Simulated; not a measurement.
## Reading a saddle point

A first-order saddle point of CH$_{8}$GeO, closed shell, PBE0-D4/def2-TZVP, with one imaginary mode of 1293i cm⁻¹:

```csv
atom,x (Å),y (Å),z (Å)
Ge1,-0.5059,0.7810,-1.0711
H2,1.4157,0.7196,-1.1388
H3,-0.5297,0.6968,-2.6032
H4,-0.3686,2.1978,-0.4907
H5,-1.8836,0.2461,-0.5749
H6,1.2143,-0.1150,-0.4634
O7,0.3330,-0.7344,-0.0629
C8,0.1260,-0.9085,1.3295
H9,0.5750,-1.8524,1.6431
H10,0.5705,-0.0875,1.9018
H11,-0.9466,-0.9437,1.5307
```

Basis: def2-TZVPP and def2-QZVPP; cores frozen in the correlated methods. Filled d shells of the heavier atoms are correlated. The def2 sets are not built for correlating such inner shells, so the correlated values are less sure here. Extrapolation: Hartree–Fock as exp(−7.88 √X), correlation as X^−2.97.

Question: Which contacts change along the imaginary mode, and what lies on either side? (A judgement: the text doesn't fix the answer.)

Answer: The calculation gives: The step is CH₄O ([CH3][OH]) + GeH₄ → CH₆GeO ([CH3][O][GeH3]) + H₂, with the molecules in contact on both sides. Shortening one way: Ge1–O7, H2–H6; lengthening the same way: Ge1–H2, H6–O7.
| pair | one side (Å) | saddle (Å) | other side (Å) |
| --- | --- | --- | --- |
| Ge1–O7 | 3.19 | 2.00 | 1.78 |
| H2–H6 | 3.04 | 1.09 | 0.75 |
| Ge1–H2 | 1.54 | 1.92 | 4.71 |
| H6–O7 | 0.96 | 1.15 | 2.47 |

Question: Which side is lower, and how far does the saddle lie above each? (To be estimated.)

Answer: The calculation gives: The side with Ge1–H2, H6–O7 short is lower by 0.92 kcal/mol; the saddle lies 48.34 kcal/mol above it and 47.42 kcal/mol above the other (CCSD(T) at an estimated basis limit (MP2 extrapolated from triple and quadruple zeta, plus CCSD(T) − MP2 in triple zeta); electronic energies).

The T1 diagnostic stays at or below 0.014.

Labels in which every atom is bracketed show which atoms are joined, not bond orders.

For scale, one of the runs: CCSD(T)/def2-TZVPP, 222 basis functions, launched by `dft run in.yaml --threads 4 --pin off --events-out ev --progress --plain --max-ram 9574MiB`. Hardware: 4 CPU threads of an Arm Neoverse V2, shared host. Wall time 72 s; peak host memory 3.6 GiB.
